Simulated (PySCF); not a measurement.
## Computed vibrations of Lu(SH)3

Lu(SH)3 (singlet in the valence; each metal's 4f electrons, 14 of them, lie in its core potential, out of spins and levels). PySCF 2.14.0, RKS PBE0, Lu lcecp-1-SVP with ECP60, S def2-SVP, H def2-SVP; non-relativistic Hamiltonian with scalar-relativistic core potentials where named; density fitting; no spin-orbit coupling. Central differences of gradients.

```xyz
7

Lu    0.0000    0.0000   -0.2474
S     2.4465    0.0000    0.3969
H     2.1919    0.0000    1.7255
S    -1.2233    2.1187    0.3969
H    -1.0960    1.8983    1.7255
S    -1.2232   -2.1187    0.3969
H    -1.0959   -1.8983    1.7255
```

Run from Python with OMP_NUM_THREADS=2. Where DIIS fails, smearing, a level shift and second-order steps follow.
It took 52 s on 2 threads of Arm Neoverse V1, with other jobs on the host.

(1) What are the harmonic wavenumbers and infrared intensities?

(2) Is this a minimum?

An lcecp potential fixes the number of 4f electrons, so in runs with it no electron can move into or out of that shell.

## Answers

(1) Modes are labelled in C3v; negative numbers are unstable modes, those under 60 cm⁻¹ near the noise; a finer grid moves soft modes by up to 10 cm⁻¹.
| cm⁻¹ | km/mol | symmetry |
| --- | --- | --- |
| -283 | – | a2 |
| -219 | – | e |
| -219 | – | e |
| 57 | 21.6 | a1 |
| 89 | 4.0 | e |
| 89 | 4.0 | e |
| 308 | 22.3 | e |
| 308 | 22.3 | e |
| 312 | 4.1 | a1 |
| 360 | 63.6 | e |
| 360 | 63.6 | e |
| 387 | 19.6 | a1 |
| 2703 | 2.7 | e |
| 2703 | 2.7 | e |
| 2704 | 0.0 | a1 |

(2) No: 3 unstable; the lowest moves the atoms so:
```
Lu   0.00  0.00  0.00
S    0.00 -0.02  0.00
H    0.00  0.58  0.00
S    0.01  0.01  0.00
H   -0.50 -0.29  0.00
S   -0.01  0.01  0.00
H    0.50 -0.29  0.00
```
